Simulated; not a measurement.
A made-up structure of C2H5NSi, singlet:

```xyz
9
angstrom
N 0.6421 0.8637 -0.7988
C 0.5005 1.8351 -1.5143
C 0.7728 -0.1005 0.0742
Si -0.7009 -0.8044 0.9414
H 0.3319 1.6672 -2.5473
H 1.7743 -0.4735 0.2652
H -1.9154 -0.1009 0.4575
H -0.8315 -2.2604 0.6650
H -0.5809 -0.6335 2.4140
```

It is relaxed with PBE-D4/def2-SVP and then PBE0-D4/def2-TZVP. Atoms count as bonded within 1.22 times the sum of their covalent radii (H–H: 0.88 Å). The end point is not checked to be a true minimum.

Q: Does its bonding change? (Judge from chemistry; the calculation decides.)

A: The calculation gives: No: no bond forms or breaks.

Where it ends: The first stage lowers the energy by 0.09 eV in 9 steps. It ends as C₂H₅NSi ([CH][N][CH][SiH3]):
```xyz
9
angstrom
N 0.6366 0.8316 -0.8019
C 0.5062 1.7963 -1.5089
C 0.7609 -0.0948 0.0731
Si -0.7095 -0.8096 0.9491
H 0.3522 1.7074 -2.5830
H 1.7780 -0.4265 0.2694
H -1.9195 -0.0926 0.4745
H -0.8420 -2.2637 0.6622
H -0.5700 -0.6552 2.4223
```

Labels in which every atom is bracketed show which atoms are joined, not bond orders.

For scale, one of the runs: PBE0-D4/def2-TZVP relaxation, 160 basis functions, launched by `dft run in.yaml --threads 2 --pin off --events-out ev --progress --plain --max-ram 4352MiB`. The run took about 53 s on 2 CPU threads of an Intel Xeon Platinum 8175M (shared host).
